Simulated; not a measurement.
The numbers below are computed, except where a source is named.
U45+, configuration [Kr] 4d10 4f1. Code: a radial shooting solver on a logarithmic mesh with Libxc functionals. Model: Dirac Kohn-Sham, exchange-only PBE, spin-unpolarised, spherical densities, finite nucleus; open shells fill j = l - 1/2 first; Fermi nuclear charge, rms radius 5.8571 fm.

Unscreened Slater integrals over Kohn-Sham orbitals (hartree). Large and small components are both included. Empty in this configuration: 4f7/2.

\begin{tabular}{lr}
integral & value \\ \hline
F0(4f5/2,4f5/2) & 3.0594 \\
F2(4f5/2,4f5/2) & 1.6411 \\
F4(4f5/2,4f5/2) & 1.0766 \\
F0(4f5/2,4d5/2) & 2.8746 \\
F2(4f5/2,4d5/2) & 1.4201 \\
F4(4f5/2,4d5/2) & 0.91799 \\
G1(4f5/2,4d5/2) & 1.3971 \\
G3(4f5/2,4d5/2) & 0.97783 \\
G5(4f5/2,4d5/2) & 0.72270 \\
F0(4f5/2,4d3/2) & 2.9146 \\
F2(4f5/2,4d3/2) & 1.4489 \\
G1(4f5/2,4d3/2) & 1.4716 \\
G3(4f5/2,4d3/2) & 1.0214 \\
F0(4f5/2,4p3/2) & 2.8540 \\
F2(4f5/2,4p3/2) & 1.4178 \\
G2(4f5/2,4p3/2) & 1.0681 \\
G4(4f5/2,4p3/2) & 0.79524 \\
F0(4f5/2,4f7/2) & 3.0417 \\
F2(4f5/2,4f7/2) & 1.6345 \\
F4(4f5/2,4f7/2) & 1.0730 \\
G2(4f5/2,4f7/2) & 1.6158 \\
G4(4f5/2,4f7/2) & 1.0612 \\
G6(4f5/2,4f7/2) & 0.77877 \\
F0(4d5/2,4d5/2) & 2.7711 \\
F2(4d5/2,4d5/2) & 1.4082 \\
F4(4d5/2,4d5/2) & 0.95837 \\
F0(4d5/2,4d3/2) & 2.8051 \\
F2(4d5/2,4d3/2) & 1.4212 \\
G2(4d5/2,4d3/2) & 1.4093 \\
G4(4d5/2,4d3/2) & 0.95960 \\
F0(4d5/2,4p3/2) & 2.7515 \\
F2(4d5/2,4p3/2) & 1.4021 \\
G1(4d5/2,4p3/2) & 1.7267 \\
G3(4d5/2,4p3/2) & 1.1097 \\
F0(4d5/2,4f7/2) & 2.8603 \\
F2(4d5/2,4f7/2) & 1.4213 \\
F4(4d5/2,4f7/2) & 0.92157 \\
G1(4d5/2,4f7/2) & 1.4144 \\
G3(4d5/2,4f7/2) & 0.98957 \\
G5(4d5/2,4f7/2) & 0.73134 \\
F0(4d3/2,4d3/2) & 2.8409 \\
F2(4d3/2,4d3/2) & 1.4376 \\
F0(4d3/2,4p3/2) & 2.7841 \\
F2(4d3/2,4p3/2) & 1.4115 \\
G1(4d3/2,4p3/2) & 1.7092 \\
G3(4d3/2,4p3/2) & 1.1028 \\
F0(4d3/2,4f7/2) & 2.8996 \\
F2(4d3/2,4f7/2) & 1.4493 \\
G3(4d3/2,4f7/2) & 1.0208 \\
G5(4d3/2,4f7/2) & 0.75164 \\
F0(4p3/2,4p3/2) & 2.7408 \\
F2(4p3/2,4p3/2) & 1.4192 \\
F0(4p3/2,4f7/2) & 2.8404 \\
F2(4p3/2,4f7/2) & 1.4198 \\
G2(4p3/2,4f7/2) & 1.0806 \\
G4(4p3/2,4f7/2) & 0.80388 \\
F0(4f7/2,4f7/2) & 3.0245 \\
F2(4f7/2,4f7/2) & 1.6284 \\
F4(4f7/2,4f7/2) & 1.0698 \\
F6(4f7/2,4f7/2) & 0.78512 \\
\end{tabular}

The run behind this took 0.12 s (wall time) on one thread (processor not recorded).
